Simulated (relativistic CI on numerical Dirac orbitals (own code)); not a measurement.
Ra³⁰⁺: q coefficients and field-shift factors

Method of calculation: Dirac-Coulomb-Breit CI, orbitals from a KLI potential per configuration, derivatives by finite differences, unscaled Slater integrals, QED left out (own radial code, finite nucleus).

CI space (outside the closed core [Ar] 3d10 4s2): 4p⁶4d¹⁰4f¹², 4p⁶4d¹⁰4f¹¹5s, 4p⁶4d⁹4f¹³, 4p⁶4d¹⁰4f¹⁰5s², 4p⁶4d¹⁰4f¹¹5p, 4p⁶4d⁸4f¹⁴, 4p⁶4d¹⁰4f¹¹5d, 4p⁵4d¹⁰4f¹³. Levels of other configurations are missing.

With x = (α/α₀)² − 1 an excitation energy changes as ω = ω₀ + qx; K = 2q/ω₀ is the relative enhancement. Terms are leading LS components, so labels can repeat. The field-shift factor is F = δν/δ⟨r²⟩ for the transition from the lowest level.

Lowest level 4p⁶4d¹⁰4f¹² ³H6.

```tsv
Level	ω₀ (cm⁻¹)	q (cm⁻¹)	F (GHz/fm²)
4p⁶4d¹⁰4f¹² ³F4	11790	-1818	0.0866
4p⁶4d¹⁰4f¹² ¹D2	50700	4344	1.27
4p⁶4d¹⁰4f¹² ³H5	65124	62630	5.79
4p⁶4d¹⁰4f¹² ³F4	78089	63590	6.1
4p⁶4d¹⁰4f¹² ³F3	82022	63350	6.15
4p⁶4d¹⁰4f¹² ³P0	113631	11410	3.12
4p⁶4d¹⁰4f¹² ³P2	118586	64540	6.95
4p⁶4d¹⁰4f¹² ¹I6	133339	58010	6.8
4p⁶4d¹⁰4f¹² ³H4	140856	126600	11.9
4p⁶4d¹⁰4f¹² ³P1	144739	63790	7.38
4p⁶4d¹⁰4f¹² ¹D2	180928	120400	12.2
4p⁶4d¹⁰4f¹² ¹S0	272869	114700	13.9
4p⁶4d¹⁰4f¹¹5s ⁵I°8	1082274	-1.044e+06	2490
4p⁶4d¹⁰4f¹¹5s ³I°7	1098454	-1.038e+06	2470
4p⁶4d¹⁰4f¹¹5s ³G°5	1121055	-1.046e+06	2480
4p⁶4d¹⁰4f¹¹5s ³G°4	1129512	-1.042e+06	2480
4p⁶4d¹⁰4f¹¹5s ³H°6	1129973	-1.039e+06	2490
4p⁶4d¹⁰4f¹¹5s ³H°5	1138389	-1.033e+06	2480
4p⁶4d¹⁰4f¹¹5s ³P°2	1143764	-1.043e+06	2480
4p⁶4d¹⁰4f¹¹5s ³D°1	1149204	-1.043e+06	2480
4p⁶4d¹⁰4f¹¹5s ⁵I°7	1150340	-981200	2490
4p⁶4d¹⁰4f¹¹5s ⁵I°6	1155788	-979800	2490
4p⁶4d¹⁰4f¹¹5s ³D°3	1174875	-1.028e+06	2490
```

At this charge energies of transitions that change n are usually good to better than 1 %, and those within a shell (Δn = 0) to a few per cent. Terms inside the open d or f shell come out 10 to 20 % too wide with unscaled integrals.

Q: Which transition from the lowest level has the largest |K|?

A: 4p⁶4d¹⁰4f¹¹5s ⁵I°8 at 1082274 cm⁻¹, K = -1.93.
